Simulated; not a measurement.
A set of 12 reactions (atomization), with CCSD(T)/CBS values in kJ/mol:

```json
{"reaction": "`CO[CH2][ZnH]` → 2 C• + 6 H• + O• + Zn (atom)", "ΔE": "3271.7"}
{"reaction": "`N=[C]1[CH2][GeH]1[F]` → 2 C• + F• + Ge• + 4 H• + N•", "ΔE": "3301.7"}
{"reaction": "`CO[CH2][AlH][F]` → Al• + 2 C• + F• + 6 H• + O•", "ΔE": "4047.2"}
{"reaction": "`N[SiH2]S[SiH](N)O` → 8 H• + 2 N• + O• + S• + 2 Si•", "ΔE": "4924.8"}
{"reaction": "`ClBCl` → B• + 2 Cl• + H•", "ΔE": "1308.1"}
{"reaction": "`C[C@H]1CC[C@@H](C)CC1` → 8 C• + 16 H•", "ΔE": "9852.6"}
{"reaction": "`[GeH2][O][GeH3]`• → 2 Ge• + 5 H• + O•", "ΔE": "2189.1"}
{"reaction": "`C[NH][SnH]([F])[O]C` → 2 C• + F• + 8 H• + N• + O• + Sn•", "ΔE": "4943.2"}
{"reaction": "`N[C](=O)[GeH2][OH]` → C• + Ge• + 5 H• + N• + 2 O•", "ΔE": "3648.1"}
{"reaction": "`O[SiH2][NH][ZnH]` → 5 H• + N• + O• + Si• + Zn (atom)", "ΔE": "2790.4"}
{"reaction": "`ClC(Br)(Br)Br` → 3 Br• + C• + Cl•", "ΔE": "1180.7"}
{"reaction": "`COC1OB1F` → B• + 2 C• + F• + 4 H• + 2 O•", "ΔE": "4224.4"}
```

Calculated with an electronic-structure code (gas phase, PBE0-D4/def2-TZVP geometries, no zero-point term in ΔE). CCSD(T)/CBS is the MP2 limit (def2-TZVPP, def2-QZVPP) plus CCSD(T) − MP2 in def2-TZVPP, frozen cores. Small cases extrapolate CCSD(T) itself. DFT in def2-TZVPP. B3LYP here is the variant with VWN-RPA as its local correlation; programs differ in this. No spin–orbit coupling; open shells (•) take unrestricted orbitals. Spin–orbit coupling would lower the free atoms: a little for Al, B, C, Cl, F, O, S, Si; clearly for Br, Ge; strongly for Sn. Elements past krypton have def2 core potentials. For Br, Ge, Sn outer-core shells are correlated without core-valence functions, so the limit isn't a true one: a few kJ/mol of doubt a bond, and 10 to 20 or more in all where bonds break to atoms. Scalar relativity is left out up to krypton. One conformer a species, not always the lowest.

Task: Give the mean, mean absolute and largest difference (level minus CCSD(T)/CBS, kJ/mol) for: PBE0-D4, ωB97X-V, ωB97M-V, B2PLYP, PBE, PBE0, B3LYP, HF/def2-TZVPP, MP2/def2-TZVPP, SCS-MP2/def2-TZVPP, CCSD/def2-TZVPP, SCS-MP2/def2-QZVPP, HF/CBS(def2), CCSD/CBS(def2). (Estimate.)

Result: Computed: 
| level | mean | mean absolute | largest |
| --- | --- | --- | --- |
| PBE0-D4 | -4.9 | 37.2 | 94.6 |
| ωB97X-V | 8.5 | 14.1 | -27.6 |
| ωB97M-V | 1.7 | 16.9 | -31.9 |
| B2PLYP | -52.1 | 52.1 | -98.0 |
| PBE | 52.8 | 64.7 | 155.5 |
| PBE0 | -24.8 | 39.3 | -87.5 |
| B3LYP | -54.5 | 54.5 | -99.0 |
| HF/def2-TZVPP | -1119.1 | 1119.1 | -2369.3 |
| MP2/def2-TZVPP | -30.2 | 45.2 | -102.0 |
| SCS-MP2/def2-TZVPP | -56.0 | 56.0 | -131.3 |
| CCSD/def2-TZVPP | -168.4 | 168.4 | -312.9 |
| SCS-MP2/def2-QZVPP | 13.8 | 14.3 | 39.9 |
| HF/CBS(def2) | -1111.6 | 1111.6 | -2361.9 |
| CCSD/CBS(def2) | -64.3 | 64.3 | -116.7 |

The largest T1 diagnostic in the set is 0.018, for Al• (customary mark 0.045).

CCSD(T)/CBS is a level of theory with its own doubt, and the functionals carry their triple-zeta basis error, so these figures describe this set and don't rank the functionals.

Wall-clock times of runs on species here (4 to 24 atoms): PBE0-D4/def2-TZVPP single point (12 runs), 1.1 to 20 s each on 2 to 4 threads, plus one NVIDIA H100 GPU for 3 of the runs; wB97X-V/def2-TZVPP single point (12 runs), 2.8 to 18 s each on 2 to 4 threads, plus one NVIDIA H100 GPU for 3 of the runs; B97M-V/def2-TZVPP single point (6 runs), 2.6 to 13 s each on 2 to 4 threads, plus one NVIDIA H100 GPU for one of the runs; MP2/def2-QZVPP single point (9 runs), 4.8 to 29 s each on 2 to 4 threads, plus one NVIDIA H100 GPU for 4 of the runs; PBE0-D4/def2-TZVP relaxation (12 runs), 8 s to 3 min each on 2 to 4 threads, plus one NVIDIA H100 GPU for 4 of the runs; CCSD(T)/def2-TZVPP single point (10 runs), 3.9 s to 4.6 min each on 2 to 4 threads, plus one NVIDIA H100 GPU for 4 of the runs. They ran on various AMD EPYC, Arm Neoverse and Intel Xeon processors. The hosts and some GPUs were shared, so the times are rough. The program was a development build.
